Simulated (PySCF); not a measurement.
C₃H₈GeSi. Atoms are numbered in the order given.

```xyz
13

C     -0.5810    -2.8416     0.0000
C     -0.2908    -1.3764     0.0000
C     -1.2116    -0.3797     0.0000
Ge    -0.1976     1.3004     0.0000
Si     1.3828    -0.4763     0.0000
H     -0.1353    -3.3297     0.8827
H     -0.1353    -3.3297    -0.8827
H     -1.6626    -3.0481     0.0000
H     -2.2948    -0.5687     0.0000
H     -0.3865     2.1781     1.2528
H     -0.3865     2.1781    -1.2528
H      2.2338    -0.7193    -1.2087
H      2.2338    -0.7193     1.2087
```

Geometry optimised at PBE0-D3(BJ)/def2-SVP. This is a generated structure with no PubChem entry under its InChIKey; it may be hypothetical.

Calculation: PBE/def2-TZVP run with PySCF.

Atomic charges (e):

| atom | meta-Löwdin | Mulliken |
|---|---|---|
| C1 | -0.35 | -0.37 |
| C2 | -0.15 | -0.01 |
| C3 | -0.29 | -0.20 |
| Ge4 | 0.20 | 0.11 |
| Si5 | 0.33 | 0.05 |
| H6 | 0.13 | 0.13 |
| H7 | 0.13 | 0.13 |
| H8 | 0.12 | 0.12 |
| H9 | 0.11 | 0.10 |
| H10 | -0.04 | -0.01 |
| H11 | -0.04 | -0.01 |
| H12 | -0.07 | -0.02 |
| H13 | -0.07 | -0.02 |
